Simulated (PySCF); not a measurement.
Gas-phase reaction: 3 Ga(CH3)2NH2 + 2 C2H3 (vinyl) → 3 GaH3.NH3 + 2 C5H6 (cyclopentadiene)

Energies from PySCF, thermal terms from the rigid-rotor harmonic-oscillator model, ideal gas at 1 bar. † marks an energy on the PBE0/def2-TZVP geometry and frequencies; other levels use their own. 6-31G* has spherical d functions here. Open shells (unrestricted): C2H3 (vinyl) (multiplicity 2); the rest are closed-shell singlets. B3LYP is the form with VWN-RPA correlation. Ga: all electrons, no relativistic terms. Adducts (GaH3.NH3) have no counterpoise correction, and HF, PBE, BLYP, B3LYP and PBE0 lack dispersion. Ga(CH3)2NH2, GaH3.NH3: computed as isolated molecules; such fragments, hydroxides, amides, oligomers or adducts are transient or little studied in the gas.

| level | ΔH°(298 K), kJ |
|---|---|
| B3LYP/6-31G* | -176 |
| B3LYP/def2-TZVP† | (withheld) |
| PBE/def2-SVP | -223 |
| PBE0/def2-QZVP† | (withheld) |
| PBE0/def2-TZVP | -140 |
| ωB97M-V/def2-TZVP† | (withheld) |

Question: Fill in the missing entries.

Answer: 
- B3LYP/def2-TZVP†, ΔH°(298 K), kJ: -112
- PBE0/def2-QZVP†, ΔH°(298 K), kJ: -132
- ωB97M-V/def2-TZVP†, ΔH°(298 K), kJ: -153
